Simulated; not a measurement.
PBE against B3LYP (VWN5) for CH4GaN (SMILES [H]/N=[CH]/[GaH2]), multiplicity 1. Each level is taken at its own relaxed geometries (where no basis is named, def2-TZVP; DFT functionals carry a dispersion term only where D3 is named).

The structure compared is the lowest at B3LYP (VWN5) among those that both levels reach and that pass the checks made (modes over 15 cm⁻¹, clear bonding, no singlet with degenerate open orbitals and, where defined, T1 under 0.022 for singlets or 0.03 for open shells and <S²> within 0.1 of the pure value). Its geometry at B3LYP (VWN5):

```xyz
7

H      2.3509     0.2554    -0.6337
N      1.3422     0.3982    -0.7590
C      0.6614    -0.1494     0.1692
Ga    -1.3326     0.0220     0.0969
H      1.1521    -0.7003     0.9873
H     -2.2015    -0.6412     1.2316
H     -1.9725     0.8153    -1.0923
```
Charge 0, spin multiplicity 1.

At PBE another end (bonds 1 C–Ga, 1 C–H, 1 C–N, 2 Ga–H, 1 Ga–N, 1 H–N; Cs) lies 0.4 kcal/mol lower; it is left out because it fails a check (borderline bonding).

| quantity | PBE | B3LYP (VWN5) | PBE − B3LYP (VWN5) |
|---|---|---|---|
| mean C–Ga bond (Å) | 2.004 | 2.003 | +0.002 |
| mean C–H bond (Å) | 1.111 | 1.102 | +0.010 |
| mean Ga–H bond (Å) | 1.578 | 1.571 | +0.007 |
| mean N–C bond (Å) | 1.284 | 1.275 | +0.009 |
| mean N–H bond (Å) | 1.036 | 1.026 | +0.010 |
| highest mode (cm⁻¹) | 3239 | 3336 | -97 |
| harmonic zero-point energy (kcal/mol) | 26.00 | 26.82 | -0.82 |

The ab initio and DFT runs are restricted. Only some starts were tried; other isomers or loose complexes may lie lower. Modes are matched by rank, not by symmetry. 

B3LYP (VWN5) is itself an approximate functional, so these are differences between two approximations. Differences are taken before rounding.
The multiplicity was held at 1; other spin states were not compared, and one may lie lower.
Bonds are judged by distance (1.2 times the sum of covalent radii, 1.32 for bridging hydrogen, 1.5 where pieces are held stiffly; atoms across a flat four-ring of two O, N, S or halogen bridges, and doubly bridged s-block atoms, are not joined).
